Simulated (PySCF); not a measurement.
The aim was a calculation of C5H12Si, singlet, geometry from GFN2-xTB with M06L/3-21G run with PySCF.

The PySCF input:
```python
from pyscf import gto, scf, dft

mol = gto.M(
    atom='''
C     2.09969304   -0.88807633    1.07024251
C     1.47938131    0.16669378    0.56540590
Si   -0.27822790    0.14471539   -0.14823312
C    -0.70932913    1.91047222   -0.72535719
C    -1.51414155   -0.41817328    1.19381653
C    -0.35896631   -1.05961472   -1.62774492
H     3.10234198   -0.84227493    1.46909345
H     1.62846602   -1.85714423    1.10860404
H     2.01189694    1.11072167    0.55795147
H    -1.70950775    1.95608508   -1.14523564
H    -0.01891182    2.25685325   -1.48854468
H    -0.66873842    2.61671776    0.09848447
H    -1.50559261    0.25399108    2.04664380
H    -2.52948007   -0.44910483    0.80955198
H    -1.27089795   -1.41123062    1.55889485
H     0.32384535   -0.76219016   -2.41800042
H    -0.09054437   -2.06777118   -1.32728167
H    -1.35751067   -1.09847816   -2.05307519
''',
    basis='3-21g',
    verbose=3,
)

mf = dft.RKS(mol)
mf.xc = 'm06l'
mf.disp = 'd3-bj'
mf.kernel()
```

What the program printed (banner, timings and long lists left out):

```
Traceback (most recent call last):
  File "input.py", line 31, in <module>
    mf.kernel()
  File "<string>", line 2, in kernel
  File "site-packages/pyscf/scf/hf.py", line 2099, in scf
  File "site-packages/pyscf/scf/hf.py", line 133, in kernel
  File "site-packages/pyscf/scf/hf.py", line 311, in energy_tot
  File "site-packages/pyscf/scf/dispersion.py", line 256, in check_disp
ValueError: Unknown dispersion version d3-bj.
```

**Question.** Why isn't this the intended calculation, and what should change?

**Answer.** The dispersion key is misspelt. The run stops with an error: `ValueError: Unknown dispersion version d3-bj.`. Mend: drop the line, as the mended run does, since the aim is plain M06L with no dispersion correction.
```diff
 mf.xc = 'm06l'
-mf.disp = 'd3-bj'
 mf.kernel()
```
The mended run converges to -484.64721 Eh.
